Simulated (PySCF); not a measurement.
Give a PBE0-D3(BJ)/def2-SVP geometry of InChI=1S/C8H19P/c1-4-6-8-9(3)7-5-2/h4-8H2,1-3H3.

```
atom  x, y, z in Å
C1    -3.756    0.940   -1.167
C2    -2.758   -0.193   -0.993
C3    -1.903   -0.054    0.261
C4    -0.888   -1.178    0.452
P5     0.456   -1.225   -0.838
C6     1.393   -2.688   -0.202
C7     1.530    0.146   -0.188
C8     2.802    0.366   -0.998
C9     3.643    1.524   -0.482
H10   -4.449    1.000   -0.312
H11   -3.245    1.913   -1.243
H12   -4.361    0.812   -2.077
H13   -2.098   -0.253   -1.875
H14   -3.292   -1.160   -0.955
H15   -1.384    0.922    0.241
H16   -2.562   -0.014    1.146
H17   -0.424   -1.119    1.452
H18   -1.403   -2.154    0.401
H19    2.334   -2.802   -0.760
H20    1.624   -2.605    0.873
H21    0.800   -3.600   -0.368
H22    0.919    1.066   -0.209
H23    1.773   -0.043    0.874
H24    2.533    0.538   -2.054
H25    3.409   -0.557   -0.993
H26    4.556    1.660   -1.081
H27    3.950    1.361    0.563
H28    3.079    2.470   -0.514
```

Orientation and origin are arbitrary. Atoms count from 1 in this order. P5 (phosphine phosphorus) is pyramidal (angles 99.8°, 99.0° and 98.5°, sum 297.3°, 0.89 Å off the plane of its three neighbours). Of the pairs four or more bonds apart, P5···H13 is among the closest relative to their van der Waals radii: 2.92 Å, 97 % of the sum of Bondi's values.

Bonds between heavy atoms (Å): C1–C2 1.520, C2–C3 1.524, C3–C4 1.527, C4–P5 1.864, P5–C6 1.850, P5–C7 1.859, C7–C8 1.524, C8–C9 1.521.

The calculation used PBE0-D3(BJ)/def2-SVP geometry optimisation, gas phase in PySCF.

Point group: C1 (no symmetry element, even within 0.4 Å). No frequency check. The numbers are those of one conformer (C1–C2–C3–C4 180°, C2–C3–C4–P5 66°, C3–C4–P5–C6 180°, C4–P5–C7–C8 178°, P5–C7–C8–C9 178°).

On one thread of an Intel Xeon 6975P-C, on a shared host, this took 81 s and 0.94 GiB of memory at its peak. That covers the optimisation of the geometry.
